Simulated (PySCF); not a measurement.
A PySCF script (with the pyscf-properties extension) for the NMR shieldings of `CS(=O)(=O)c1cccs1`, C₅H₆O₂S₂, on a PBE0-D3(BJ)/def2-TZVP geometry:

```python
import basis_set_exchange as bse
import numpy as np
from pyscf import gto, dft
from pyscf.prop import nmr

atoms = """
C    -2.223148    0.614840    0.628123
S    -1.509290   -0.580748   -0.463344
O    -1.994322   -0.307556   -1.786494
O    -1.676169   -1.873308    0.137043
C     0.197559   -0.207357   -0.431551
C     1.132253   -0.772211    0.392392
C     2.420316   -0.240464    0.169861
C     2.424579    0.711221   -0.812116
S     0.880323    0.958752   -1.479360
H    -2.027041    1.613958    0.242349
H    -3.295098    0.412401    0.634026
H    -1.803826    0.484680    1.624224
H     0.886607   -1.546577    1.106328
H     3.307570   -0.552382    0.703712
H     3.268850    1.268814   -1.189473
"""
names = dict.fromkeys(["C", "S", "O", "H"], "pcSseg-2")
basis = {el: gto.basis.parse(bse.get_basis(n, elements=[el], fmt="nwchem")) for el, n in names.items()}
mol = gto.M(atom=atoms, basis=basis, charge=0, verbose=0)
mf = dft.RKS(mol, xc="PBE0")
mf.grids.level = 2
mf.grids.alignment = dft.numint.BLKSIZE   # the property module wants whole blocks of grid points
mf.conv_tol = 1e-9
mf.kernel()

calc = nmr.RKS(mf)   # GIAO
C = mf.mo_coeff
Co = C[:, mf.mo_occ > 0]
resp = mf.gen_response(singlet=True, hermi=2)
def vind(x):   # induced exchange potential for any number of trial vectors
    d = np.einsum("pi,xij,qj->xpq", C, 2 * x.reshape(-1, C.shape[1], Co.shape[1]), Co, optimize=True)
    return np.einsum("xpq,pi,qj->xij", resp(d - d.transpose(0, 2, 1)), C, Co, optimize=True).ravel()
mo1, _ = nmr.rhf.solve_mo1(calc, with_cphf=vind)
sigma = calc.kernel(mo1)
for i, s in enumerate(sigma):   # ppm
    w = np.linalg.eigvalsh((s + s.T) / 2)
    print("%2d %-2s iso %8.1f  s11 %8.1f  s22 %8.1f  s33 %8.1f" % (i, mol.atom_pure_symbol(i), w.mean(), *w))
```

Task: Give the expected output.

Result: 
```
 0 C  iso    138.0  s11    112.4  s22    119.9  s33    181.6
 1 S  iso    199.6  s11     25.3  s22    196.2  s33    377.2
 2 O  iso    112.9  s11     68.3  s22     85.6  s33    184.7
 3 O  iso    119.3  s11     74.8  s22    104.0  s33    179.0
 4 C  iso     29.8  s11    -30.8  s22     22.3  s33     98.0
 5 C  iso     42.3  s11    -37.7  s22     13.0  s33    151.5
 6 C  iso     50.1  s11    -32.4  s22     33.1  s33    149.7
 7 C  iso     41.3  s11    -58.3  s22     39.5  s33    142.7
 8 S  iso    249.9  s11    120.6  s22    234.1  s33    395.0
 9 H  iso     28.9  s11     25.2  s22     28.9  s33     32.6
10 H  iso     28.7  s11     26.3  s22     26.7  s33     33.2
11 H  iso     29.0  s11     25.7  s22     28.2  s33     32.9
12 H  iso     23.6  s11     20.6  s22     22.6  s33     27.6
13 H  iso     24.2  s11     21.0  s22     24.6  s33     26.9
14 H  iso     23.8  s11     21.0  s22     23.8  s33     26.5
```

These numbers come from an equivalent density-fitted implementation of the same equations, which agrees with the script to about 0.01 ppm for H and up to a few tenths of a ppm for heavy atoms, so last digits may differ.

Task: Turn these shieldings into chemical shifts. Shifts are taken against calculated references (same method and geometry level): ¹³C (σ = 186.03 ppm), ¹H (σ = 31.52 ppm) against TMS; CS2 for ³³S (σ = 512.98 ppm); ¹⁷O (σ = 329.54 ppm) vs H2O.

Result: Averaging equivalent atoms: C 4: 156.2; C 7: 144.8; C 5: 143.8; C 6: 135.9; C 0: 48.0; S 1: 313; S 8: 263; O 2/3: 213.5; H 12: 7.94; H 14: 7.76; H 13: 7.34; H 9/10/11: 2.67 ppm. Experimental scales use liquid or dissolved standards, which lie at an offset from isolated H2O (liquid H2O: subtract about 36 ppm).

Size and cost of the density-fitted run: 422 basis functions, 3.5 min wall time (6.9 min CPU) on 2 threads of an Intel Xeon, shared host; peak memory 2.9 GiB.
